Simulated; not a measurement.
`C#Cc1ccc(C#Cc2ccccc2)cc1`, relaxed as a singlet with RKS PBE-D4/def2-SVP, starting from the GFN2-xTB geometry. Force threshold 0.03 eV/Å.

Start:

```xyz
26

C    -4.532   -3.099   -3.999
C    -3.731   -2.549   -3.294
C    -2.786   -1.904   -2.462
C    -3.147   -0.763   -1.744
C    -2.228   -0.134   -0.932
C    -0.928   -0.634   -0.822
C     0.014    0.010    0.011
C     0.819    0.561    0.723
C     1.762    1.206    1.556
C     1.887    0.832    2.894
C     2.810    1.464    3.705
C     3.616    2.470    3.194
C     3.495    2.845    1.865
C     2.575    2.219    1.046
C    -0.568   -1.776   -1.541
C    -1.487   -2.405   -2.352
H    -5.231   -3.579   -4.616
H    -4.154   -0.380   -1.830
H    -2.504    0.750   -0.376
H     1.256    0.048    3.287
H     2.902    1.172    4.741
H     4.336    2.961    3.831
H     4.122    3.629    1.466
H     2.476    2.508    0.009
H     0.438   -2.161   -1.452
H    -1.211   -3.289   -2.908
```

**Question.** Estimate the energy that the relaxation releases and the steps that it takes.

**Answer.** 6.6 kcal/mol, in 4 steps; 10 s on 2 threads of AMD EPYC 7R13 on a shared host and a share (18 GiB) of an NVIDIA H100 80GB HBM3. No frequencies were taken in this run, so the end may be a saddle point.

**Question.** Does the start keep its bonding and symmetry?

**Answer.** By distances, no bond broke or formed. The bond that changes most is C1–H17, from 1.05 to 1.08 Å (atoms count from 1). Point group C2v at the start, C2v at the end, both within 0.05 Å.

**Question.** Predict the relaxed structure.

**Answer.** 
```xyz
26

C    -4.606   -3.150   -4.067
C    -3.788   -2.590   -3.345
C    -2.836   -1.939   -2.504
C    -3.191   -0.778   -1.771
C    -2.261   -0.142   -0.950
C    -0.938   -0.640   -0.830
C     0.014    0.010    0.011
C     0.835    0.572    0.737
C     1.788    1.222    1.579
C     1.921    0.850    2.940
C     2.857    1.490    3.761
C     3.673    2.510    3.245
C     3.549    2.887    1.897
C     2.617    2.254    1.068
C    -0.583   -1.802   -1.564
C    -1.514   -2.438   -2.385
H    -5.327   -3.644   -4.704
H    -4.214   -0.383   -1.858
H    -2.545    0.757   -0.384
H     1.280    0.051    3.340
H     2.950    1.191    4.816
H     4.407    3.012    3.894
H     4.187    3.687    1.488
H     2.517    2.546    0.013
H     0.439   -2.196   -1.477
H    -1.229   -3.337   -2.951
```
Bond lengths: 17 × C–C 1.23 to 1.43 Å; 10 × C–H 1.08 to 1.10 Å.
